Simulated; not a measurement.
All-electron atom: Hf XLVII in [Ar] 3d7.5 4p0.5 (fractional occupations, a model configuration). Calculated with a radial shooting solver on a logarithmic mesh with Libxc functionals: scalar-relativistic Kohn-Sham, LDA (Slater exchange, VWN5 correlation), spin-unpolarised, spherical densities, finite nucleus; Fermi nuclear charge, rms radius 5.347 fm.

Local quantities along the radius. ELF = 1/(1 + alpha^2) is the electron localisation function; alpha = (tau - tau_W)/tau_unif compares the Pauli kinetic energy density with that of the uniform gas; s = |grad rho|/(2 (3 pi^2)^(1/3) rho^(4/3)) is the reduced gradient. tau is taken from the large components.

r (bohr)    ELF    alpha       s
0.001257  0.999  0.02420  0.7835
0.001598  0.999  0.02582  0.7090
0.002031  0.999  0.02828  0.6532
0.002582  0.999  0.03196  0.6136
0.003283  0.999  0.03750  0.5885
0.00414   0.998  0.04570  0.5771
0.005263  0.997  0.05921  0.5782
0.00669   0.993  0.08197  0.5926
0.008505  0.985   0.1228  0.6209
0.01073   0.962   0.1975  0.6602
0.01363   0.890   0.3518  0.7058
0.01733   0.698   0.6577  0.7288
0.02204   0.437    1.134  0.6679
0.02801   0.331    1.422  0.4875
0.03533   0.432    1.146  0.3221
0.04491   0.650   0.7341  0.2962
0.05709   0.760   0.5624  0.3836
0.07258   0.681   0.6848  0.5067
0.09153   0.410    1.199  0.5354
0.1164    0.315    1.476  0.3318
0.1479    0.570   0.8693  0.2454
0.188     0.770   0.5459  0.4118
0.239     0.757   0.5664  0.7441
0.3015    0.468    1.066   1.317
0.3832    0.074    3.544   2.154
0.4872    0.025    6.229   2.961
0.6193    0.020    7.055   5.937
0.781     0.002    20.36   16.82
0.9929    0.000    174.4   71.05

On this mesh the ELF has minima near r = 0.028, 0.10 bohr, which separate the shells, and maxima near 0.057 (0.76), 0.21 (0.79).

The calculation behind this needed 0.08 s of wall time on one thread (processor not recorded).
